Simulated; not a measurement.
Consider the cleavage of the Al–Sn bond: `[CH3][SnH]([AlH2])[SiH3]` + `C[SiH2]N` → `C[SiH2][NH][AlH2]` + `[CH3][SnH2][SiH3]`.

Program: an electronic-structure code. Geometries: PBE0-D4/def2-TZVP. ΔE: electronic, gas phase. CBS: MP2 limit from def2 TZ/QZ plus the TZ coupled-cluster correction, frozen cores. Functionals use def2-TZVPP. B3LYP here is the variant with VWN-RPA as its local correlation; programs differ in this. Elements past krypton have def2 core potentials. For Sn outer-core shells are correlated without core-valence functions, which leaves a few kJ/mol of doubt a bond. One conformer a species, not always the lowest.

```
         level  ΔE (kcal/mol)
      B3LYP-D4          -16.1
MP2/def2-QZVPP          -16.2
```

Q: What does CCSD(T)/CBS give? (Best estimate.)

A: Computed: -15.4 kcal/mol. The listed levels differ from it by -0.7, -0.8 kcal/mol.

Largest T1 diagnostic among the species: 0.012.

CCSD(T)/CBS has its own doubt, a few kJ/mol and more with outer-core shells, so smaller differences from it don't rank the levels.

Wall-clock times of runs on species here (10 to 13 atoms): PBE0-D4/def2-TZVPP single point (4 runs), 2.5 to 3.3 s each; PBE0-D4/def2-TZVP vibrational analysis (3 runs), 96 s to 3.9 min each. They ran on 2 to 4 threads of Arm Neoverse V1 or Intel Xeon Platinum 8488C (where recorded). Some hosts were shared, and the program was a development build.
